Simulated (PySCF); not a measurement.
CF₂, SMILES F[C]F (connectivity only; charge and spin as stated), neutral, multiplicity 1. Atoms are numbered in the order given.

```xyz
3

F      0.0000    -1.0325     0.1990
C      0.0000     0.0000    -0.5969
F      0.0000     1.0325     0.1990
```

Coordinates come from a B3LYP-D3(BJ)/def2-TZVP optimisation. The isomer is the one that the SMILES or the coordinates give; other isomers of the formula were not compared.

These are PySCF with PBE/def2-TZVPD values and carry that method's errors.

ESP charges are fitted to the potential on shells at 1.4 to 2.0 van der Waals radii. Atomic charges (e):

```tsv
atom	ESP fit	IAO	meta-Löwdin
F1	?	-0.16	-0.14
C2	?	0.32	0.29
F3	?	-0.16	-0.14
```

Task: Fill in the missing entries. (An estimate is asked for; the answer gives what the named calculation found.)

Result: 
- F1, ESP fit: 0.08
- C2, ESP fit: -0.16
- F3, ESP fit: 0.08
